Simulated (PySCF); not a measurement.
Structure from NMR data

The spectra below were simulated for a compound C6H10O.

1H NMR (400 MHz, computed): δ 6.69 (m, 1H), 5.88 (br s, 1H), 5.51 (br s, 1H), 5.26 (m, 1H), 5.14 (m, 1H), 4.15 (s, 2H), 3.67 (s, 3H).

13C{1H} NMR (computed): δ 149.3 (C), 145.8 (CH), 124.6 (CH2), 116.3 (CH2), 75.7 (CH2), 61.3 (CH3).

Computational details: coordinates at the GFN2-xTB level, GIAO PBE0/pcSseg-1 shieldings, in PySCF 2.14.0 with density-fitted response routines (non-relativistic Hamiltonian, gas phase, a single conformation, equivalent nuclei averaged).

Scale: TMS for 1H, 13C (reference shieldings calculated alike).

Q: Choose the structure that fits.
A. C=C/C=C\OCC
B. C=CC(=C)COC
C. CO/C=C/C1CC1
D. O[C@H]1CC=CCC1
E. CC1=CCCCO1

A: B. 

- The formula gives 2 degrees of unsaturation (no ring in the answer).
- 6 carbon signals for 6 carbons: no two carbons are equivalent.
- Carbon types of the structure: 1 × C, 1 × CH, 3 × CH2, 1 × CH3, which accounts for all hydrogens.
- δC 149.3: fully substituted alkene carbon; an sp2 carbon of a C=C bond.
- δC 145.8: alkene CH; the olefinic region.
- δC 124.6, 116.3: terminal =CH2 carbon; as expected for a trigonal carbon in a double bond.
- δC 75.7: allylic sp3 CH2 bonded to O; pulled downfield by the heteroatom.
- δC 61.3: methyl carbon bonded to O; the inductive effect lowers its shielding.

The others: CO/C=C/C1CC1 would give 5 carbon signals, not 6; CC1=CCCCO1 would give 5 signals for carbon-bound and other non-exchanging H, not 7; O[C@H]1CC=CCC1 would give 9 signals for carbon-bound and other non-exchanging H, not 7; C=C/C=C\OCC has carbons computed at 153.4, 138.5, 117.5, 114.9, 70.5, 17.6, with a different DEPT pattern.

Shifts are as computed. Against solution values, carbons near 30 ppm lie about +3 ppm off and those near 130 ppm about +5 ppm. Of 1211 compounds with measured shifts, 218 miss one by over three times the rms of a fit or turn the order of signals round; such compounds aren't used in these exercises. Multiplicities follow the n + 1 count of equivalent neighbours, as no J values were calculated; m marks all less simple cases, F and P coupling included.

Time and hardware: 5 timed runs behind this (PBE0/pcSseg-1 NMR shielding; inputs of 17 atoms) took 14 to 59 s of wall time each (median 20 s), on one thread of Arm Neoverse N1 or Arm Neoverse V1 (where recorded). Some hosts were shared, so the times are rough.
